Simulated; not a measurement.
The numbers below are computed, except where a source is named.
Q: These are the eigenvalues of the occupied orbitals of an atom or ion with whole-number occupations (eV). Level of theory: Dirac Kohn-Sham, BLYP, spin-unpolarised, spherical densities, finite nucleus; Fermi nuclear charge, rms radius of each element as measured or else 0.836 A^(1/3) + 0.57 fm (a radial shooting solver on a logarithmic mesh with Libxc functionals).

1s1/2: -211120.7
2s1/2: -43778.65
2p1/2: -42853.42
2p3/2: -29532.04
3s1/2: -11925.94
3p1/2: -11433.74
3p3/2: -8192.370
3d3/2: -7383.045
3d5/2: -6856.411
4s1/2: -3561.967
4p1/2: -3311.633
4p3/2: -2376.970
4d3/2: -1979.958
4d5/2: -1835.413
4f5/2: -1315.892
4f7/2: -1272.858
5s1/2: -1052.710
5p1/2: -937.2076
5p3/2: -662.0884
5d3/2: -491.8359
5d5/2: -453.9057
6s1/2: -309.2511
6p1/2: -264.6382
5f5/2: -250.3769
5f7/2: -241.7551
6p3/2: -199.1858
6d3/2: -142.9859
6d5/2: -135.9586

Which element is it, and in what charge state? The configuration may be excited.

A: Z = 116, livermorium, charge +9: Lv9+ in [Rn] 5f14 6d(3/2: 3, 5/2: 4). The list shows which subshells hold electrons but not how many an open one holds; the 1s level, -7758.5 hartree, gives Z - s = 124.6 by -(Z - s)^2/2, which with screening and relativity narrows Z to a few neighbours, and the depths of the outer levels then fix element, charge and occupations together.

The run behind this took 0.18 s (wall time) on one thread (processor not recorded).
